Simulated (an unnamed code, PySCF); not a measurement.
Energy difference R1 → P1 + P2, each structure at its B3LYP-D3(BJ)/def2-SVP stationary point, reached from a drawn start (curvature not checked).
P1: H atom, charge 0, multiplicity 2.
R1: C5H14O2Si (SMILES CCO[SiH](C)OCC), charge 0, multiplicity 1.
P2: C5H13O2Si (SMILES CCO[Si](C)OCC), charge 0, multiplicity 2.

```json
[
 {"level": "HF/cc-pV(D+d)Z", "reaction energy (kcal/mol)": "81.15", "minus MP2/CBS(cc-pV(T+d)Z, cc-pV(Q+d)Z) + ΔCCSD(T)/cc-pV(D+d)Z": "-19.45", "cost": "-"},
 {"level": "HF/cc-pV(T+d)Z", "reaction energy (kcal/mol)": "81.08", "minus MP2/CBS(cc-pV(T+d)Z, cc-pV(Q+d)Z) + ΔCCSD(T)/cc-pV(D+d)Z": "-19.53", "cost": "-"},
 {"level": "HF/cc-pV(Q+d)Z", "reaction energy (kcal/mol)": "81.00", "minus MP2/CBS(cc-pV(T+d)Z, cc-pV(Q+d)Z) + ΔCCSD(T)/cc-pV(D+d)Z": "-19.61", "cost": "-"},
 {"level": "SVWN5/def2-TZVPP", "reaction energy (kcal/mol)": "100.82", "minus MP2/CBS(cc-pV(T+d)Z, cc-pV(Q+d)Z) + ΔCCSD(T)/cc-pV(D+d)Z": "0.21", "cost": "×0.6"},
 {"level": "PBE/def2-TZVPP", "reaction energy (kcal/mol)": "91.38", "minus MP2/CBS(cc-pV(T+d)Z, cc-pV(Q+d)Z) + ΔCCSD(T)/cc-pV(D+d)Z": "-9.22", "cost": "×1"},
 {"level": "BLYP/def2-TZVPP", "reaction energy (kcal/mol)": "93.25", "minus MP2/CBS(cc-pV(T+d)Z, cc-pV(Q+d)Z) + ΔCCSD(T)/cc-pV(D+d)Z": "-7.36", "cost": "×0.9"},
 {"level": "r2SCAN/def2-TZVPP", "reaction energy (kcal/mol)": "94.07", "minus MP2/CBS(cc-pV(T+d)Z, cc-pV(Q+d)Z) + ΔCCSD(T)/cc-pV(D+d)Z": "-6.54", "cost": "×2"},
 {"level": "B3LYP/def2-TZVPP", "reaction energy (kcal/mol)": "96.68", "minus MP2/CBS(cc-pV(T+d)Z, cc-pV(Q+d)Z) + ΔCCSD(T)/cc-pV(D+d)Z": "-3.93", "cost": "×2"},
 {"level": "PBE0/def2-TZVPP", "reaction energy (kcal/mol)": "93.95", "minus MP2/CBS(cc-pV(T+d)Z, cc-pV(Q+d)Z) + ΔCCSD(T)/cc-pV(D+d)Z": "-6.66", "cost": "×2"},
 {"level": "M06-2X/def2-TZVPP", "reaction energy (kcal/mol)": "96.87", "minus MP2/CBS(cc-pV(T+d)Z, cc-pV(Q+d)Z) + ΔCCSD(T)/cc-pV(D+d)Z": "-3.73", "cost": "-"},
 {"level": "wB97X-V/def2-TZVPP", "reaction energy (kcal/mol)": "99.35", "minus MP2/CBS(cc-pV(T+d)Z, cc-pV(Q+d)Z) + ΔCCSD(T)/cc-pV(D+d)Z": "-1.25", "cost": "×3"},
 {"level": "wB97M-V/def2-TZVPP", "reaction energy (kcal/mol)": "100.36", "minus MP2/CBS(cc-pV(T+d)Z, cc-pV(Q+d)Z) + ΔCCSD(T)/cc-pV(D+d)Z": "-0.25", "cost": "×3"},
 {"level": "MP2/cc-pV(D+d)Z", "reaction energy (kcal/mol)": "93.94", "minus MP2/CBS(cc-pV(T+d)Z, cc-pV(Q+d)Z) + ΔCCSD(T)/cc-pV(D+d)Z": "-6.67", "cost": "-"},
 {"level": "MP2/cc-pV(T+d)Z", "reaction energy (kcal/mol)": "96.53", "minus MP2/CBS(cc-pV(T+d)Z, cc-pV(Q+d)Z) + ΔCCSD(T)/cc-pV(D+d)Z": "-4.08", "cost": "×1"},
 {"level": "MP2/cc-pV(Q+d)Z", "reaction energy (kcal/mol)": "97.43", "minus MP2/CBS(cc-pV(T+d)Z, cc-pV(Q+d)Z) + ΔCCSD(T)/cc-pV(D+d)Z": "-3.17", "cost": "×4"},
 {"level": "MP2/CBS(cc-pV(T+d)Z, cc-pV(Q+d)Z)", "reaction energy (kcal/mol)": "98.15", "minus MP2/CBS(cc-pV(T+d)Z, cc-pV(Q+d)Z) + ΔCCSD(T)/cc-pV(D+d)Z": "-2.46", "cost": "×5"},
 {"level": "SCS-MP2/cc-pV(D+d)Z", "reaction energy (kcal/mol)": "96.45", "minus MP2/CBS(cc-pV(T+d)Z, cc-pV(Q+d)Z) + ΔCCSD(T)/cc-pV(D+d)Z": "-4.16", "cost": "-"},
 {"level": "SCS-MP2/cc-pV(T+d)Z", "reaction energy (kcal/mol)": "99.64", "minus MP2/CBS(cc-pV(T+d)Z, cc-pV(Q+d)Z) + ΔCCSD(T)/cc-pV(D+d)Z": "-0.97", "cost": "-"},
 {"level": "SCS-MP2/cc-pV(Q+d)Z", "reaction energy (kcal/mol)": "100.80", "minus MP2/CBS(cc-pV(T+d)Z, cc-pV(Q+d)Z) + ΔCCSD(T)/cc-pV(D+d)Z": "0.20", "cost": "-"},
 {"level": "CCSD/cc-pV(D+d)Z", "reaction energy (kcal/mol)": "96.68", "minus MP2/CBS(cc-pV(T+d)Z, cc-pV(Q+d)Z) + ΔCCSD(T)/cc-pV(D+d)Z": "-3.92", "cost": "-"},
 {"level": "CCSD(T)/cc-pV(D+d)Z", "reaction energy (kcal/mol)": "96.39", "minus MP2/CBS(cc-pV(T+d)Z, cc-pV(Q+d)Z) + ΔCCSD(T)/cc-pV(D+d)Z": "-4.21", "cost": "×30"},
 {"level": "MP2/CBS(cc-pV(T+d)Z, cc-pV(Q+d)Z) + ΔCCSD(T)/cc-pV(D+d)Z", "reaction energy (kcal/mol)": "100.61", "minus MP2/CBS(cc-pV(T+d)Z, cc-pV(Q+d)Z) + ΔCCSD(T)/cc-pV(D+d)Z": "0.00", "cost": "×40"}
]
```

 The comparison column counts from a level with limits of its own.

P less R. No zero-point or thermal terms; singlets are restricted closed shells; open shells are unrestricted. One arrangement of each flexible species, with no search for the lowest.

Correlated levels freeze the cores. CBS(a, b) extrapolates the correlation energy as X⁻³ and adds the Hartree–Fock energy of set b.

Programs: unnamed code (Gaussian basis) for Hartree–Fock, density functionals and correlated methods; PySCF for M06-2X. No computed number here is a measurement.

Costs are rough ratios of core time to PBE/def2-TZVPP (about 70 s over the structures, on one shared machine); a dash marks a level with no comparable run of its own.

The unnamed code is an electronic-structure program.
